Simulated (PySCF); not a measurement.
Isomers of C8H6OS.

All values: PBE0/pcSseg-1 (PySCF) at GFN2-xTB geometries, gas phase, one conformer each.

Question: Rank by the lowest Hirshfeld charge on any atom, highest value first.
A. `[cH:1]1[cH:2][o:3][c:4](-[c:5]2[cH:6][cH:7][cH:8][s:9]2)[cH:10]1` with O3–C4–C5–C6 0°
B. `[OH:1][c:2]1[cH:3][cH:4][c:5]2[cH:6][s:7][cH:8][c:9]2[cH:10]1` with H–O1–C2–C3 180°
C. `CC(=O)C#Cc1cccs1`
D. `[SH:1][c:2]1[cH:3][o:4][c:5]2[cH:6][cH:7][cH:8][cH:9][c:10]12` with H–S1–C2–C3 180°

Answer: D (-0.071 e), A (-0.093 e), B (-0.186 e), C (-0.234 e).

Question: Rank by HOMO energy, highest first.
A. `[cH:1]1[cH:2][o:3][c:4](-[c:5]2[cH:6][cH:7][cH:8][s:9]2)[cH:10]1` with O3–C4–C5–C6 0°
B. `CC(=O)C#Cc1cccs1`
C. `[SH:1][c:2]1[cH:3][o:4][c:5]2[cH:6][cH:7][cH:8][cH:9][c:10]12` with H–S1–C2–C3 180°

Answer: A (-5.87 eV), C (-6.19 eV), B (-7.01 eV).

Question: Rank by the highest Hirshfeld charge on any atom, highest value first.
A. `[OH:1][c:2]1[cH:3][cH:4][c:5]2[cH:6][s:7][cH:8][c:9]2[cH:10]1` with H–O1–C2–C3 180°
B. `[cH:1]1[cH:2][s:3][c:4](-[c:5]2[cH:6][cH:7][o:8][cH:9]2)[cH:10]1` with S3–C4–C5–C6 180°
C. `CC(=O)C#Cc1cccs1`
D. `[SH:1][c:2]1[cH:3][o:4][c:5]2[cH:6][cH:7][cH:8][cH:9][c:10]12` with H–S1–C2–C3 180°

Answer: A (+0.181 e), C (+0.162 e), B (+0.103 e), D (+0.068 e).

All values together:

```csv
SMILES,μ (D),HOMO (eV),LUMO (eV),lowest IAO charge (e),highest IAO charge (e),lowest Hirshfeld charge (e),highest Hirshfeld charge (e)
c1csc(-c2ccoc2)c1,0.99,-6.10,-0.96,-0.317 (C),+0.315 (S),-0.087 (C),+0.103 (S)
CC(=O)C#Cc1cccs1,4.20,-7.01,-2.21,-0.472 (C),+0.372 (C),-0.234 (O),+0.162 (C)
Oc1ccc2cscc2c1,0.88,-5.76,-1.48,-0.475 (O),+0.400 (S),-0.186 (O),+0.181 (H)
c1coc(-c2cccs2)c1,0.19,-5.87,-1.18,-0.318 (C),+0.327 (S),-0.093 (C),+0.110 (S)
Sc1coc2ccccc12,1.16,-6.19,-0.87,-0.245 (O),+0.187 (C),-0.071 (O),+0.068 (C/H)
```

Conformers: `[cH:1]1[cH:2][s:3][c:4](-[c:5]2[cH:6][cH:7][o:8][cH:9]2)[cH:10]1` with S3–C4–C5–C6 180°; `[OH:1][c:2]1[cH:3][cH:4][c:5]2[cH:6][s:7][cH:8][c:9]2[cH:10]1` with H–O1–C2–C3 180°; `[cH:1]1[cH:2][o:3][c:4](-[c:5]2[cH:6][cH:7][cH:8][s:9]2)[cH:10]1` with O3–C4–C5–C6 0°; `[SH:1][c:2]1[cH:3][o:4][c:5]2[cH:6][cH:7][cH:8][cH:9][c:10]12` with H–S1–C2–C3 180°.

Timing: 5 timed runs behind this (PBE0/pcSseg-1 NMR shielding; inputs of 16 atoms) needed 31 to 45 s of wall time each (median 36 s), on one thread of Intel Xeon Platinum 8375C (where recorded). Some hosts were shared with other jobs, which can slow a run.
